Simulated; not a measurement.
Reactions of CH$_{8}$OSSi$_{2}$, SMILES `CS[SiH2]O[SiH3]`.

Isolated molecules relaxed with PBE0-D4/def2-TZVP; ΔE leaves out vibrations. CCSD(T)/CBS adds triple-zeta CCSD(T) − MP2 to the extrapolated MP2 energy (def2 sets, frozen cores). This one scheme is used for every species. DFT in def2-TZVPP. B3LYP here is the variant with VWN-RPA as its local correlation; programs differ in this. Elements past krypton have def2 core potentials. For In, Mg, Se outer-core shells are correlated without core-valence functions, which leaves a few kJ/mol of doubt a bond. Scalar relativity is left out up to krypton. One conformer a species, not always the lowest.

```json
{"reaction": "`CS[SiH2]O[SiH3]` + H₂ → `CS[SiH3]` + silanol", "ωB97X-V (kcal/mol)": "23.3", "MP2/CBS(def2) (kcal/mol)": "26.0", "B3LYP-D4 (kcal/mol)": "24.7", "CCSD/CBS(def2) (kcal/mol)": "23.6"}
{"reaction": "`CS[SiH2]O[SiH3]` + `O[Si]1(Cl)CO1` → `[SiH3]O[Si]1(Cl)CO1` + `CS[SiH2]O`", "ωB97X-V (kcal/mol)": "0.3", "MP2/CBS(def2) (kcal/mol)": "0.4", "B3LYP-D4 (kcal/mol)": "0.3", "CCSD/CBS(def2) (kcal/mol)": "0.2"}
{"reaction": "`CS[SiH2]O[SiH3]` + `O[SiH](O)CF` → `FC[SiH2]O[SiH3]` + `CS[SiH](O)O`", "ωB97X-V (kcal/mol)": "0.2", "MP2/CBS(def2) (kcal/mol)": "0.5", "B3LYP-D4 (kcal/mol)": "0.3", "CCSD/CBS(def2) (kcal/mol)": "0.3"}
{"reaction": "`CS[SiH2]O[SiH3]` + `[F][In]([F])[SiH3]` → `[SiH3]O[SiH2][SiH3]` + `C[S][In]([F])[F]`", "ωB97X-V (kcal/mol)": "12.0", "MP2/CBS(def2) (kcal/mol)": "13.7", "B3LYP-D4 (kcal/mol)": "12.1", "CCSD/CBS(def2) (kcal/mol)": "12.1"}
{"reaction": "`CS[SiH2]O[SiH3]` + H₂Se → `CS[SiH2][SeH]` + silanol", "ωB97X-V (kcal/mol)": "13.1", "MP2/CBS(def2) (kcal/mol)": "11.2", "B3LYP-D4 (kcal/mol)": "13.6", "CCSD/CBS(def2) (kcal/mol)": "12.9"}
{"reaction": "`CS[SiH2]O[SiH3]` → `CS[Si]O[SiH3]` + H₂", "ωB97X-V (kcal/mol)": "42.0", "MP2/CBS(def2) (kcal/mol)": "40.9", "B3LYP-D4 (kcal/mol)": "36.0", "CCSD/CBS(def2) (kcal/mol)": "40.3"}
{"reaction": "`CS[SiH2]O[SiH3]` → `CO[SiH2]S[SiH3]`", "ωB97X-V (kcal/mol)": "19.0", "MP2/CBS(def2) (kcal/mol)": "21.0", "B3LYP-D4 (kcal/mol)": "19.8", "CCSD/CBS(def2) (kcal/mol)": "20.7"}
{"reaction": "`CS[SiH2]O[SiH3]` + `C[CH2][Mg][OH]` → `CC[SiH2]SC` + `[OH][Mg][O][SiH3]`", "ωB97X-V (kcal/mol)": "-15.2", "MP2/CBS(def2) (kcal/mol)": "-16.1", "B3LYP-D4 (kcal/mol)": "-13.7", "CCSD/CBS(def2) (kcal/mol)": "-15.5"}
{"reaction": "`CS[SiH2]O[SiH3]` → `O[SiH2]C[SiH2]S`", "ωB97X-V (kcal/mol)": "12.6", "MP2/CBS(def2) (kcal/mol)": "12.3", "B3LYP-D4 (kcal/mol)": "14.1", "CCSD/CBS(def2) (kcal/mol)": "12.6"}
{"reaction": "`CS[SiH2]O[SiH3]` + `BB(C)CC` → `BB(C)C[SiH3]` + `CO[SiH2]SC`", "ωB97X-V (kcal/mol)": "31.7", "MP2/CBS(def2) (kcal/mol)": "34.1", "B3LYP-D4 (kcal/mol)": "32.0", "CCSD/CBS(def2) (kcal/mol)": "33.9"}
```

**Question.** Give the CCSD(T)/CBS values in the same order. (Best estimate.)

**Answer.** The calculation gave: 24.4, 0.3, 0.5, 12.0, 12.3, 38.9, 20.2, -15.2, 12.2, 33.1 kcal/mol.

Largest T1 diagnostic: 0.016, for `[F][In]([F])[SiH3]`.

Wall times of runs on species here (2 to 15 atoms): PBE0-D4/def2-TZVPP single point (24 runs), 0.05 to 12 s each on 2 to 4 threads, plus one NVIDIA H100 GPU for 2 of the runs; B3LYP-D4/def2-TZVPP single point (24 runs), 0.1 to 11 s each on 2 to 4 threads, plus one NVIDIA H100 GPU for 2 of the runs; wB97X-V/def2-TZVPP single point (24 runs), 0.15 to 16 s each on 2 to 4 threads, plus one NVIDIA H100 GPU for 2 of the runs; PBE0-D4/def2-TZVP relaxation (24 runs), 0.15 s to 3.6 min each on 2 to 4 threads, plus one NVIDIA H100 GPU for 2 of the runs; PBE0-D4/def2-TZVP vibrational analysis (14 runs), 0.15 s to 3.7 min each on 2 to 4 threads, plus one NVIDIA H100 GPU for one of the runs; CCSD(T)/def2-TZVPP single point (24 runs), 0.1 s to 16 min each on 2 to 4 threads, plus one NVIDIA H100 GPU for 3 of the runs. They ran on various AMD EPYC, Arm Neoverse and Intel Xeon processors (where recorded). Some hosts and some GPUs were shared, and the program was a development build.
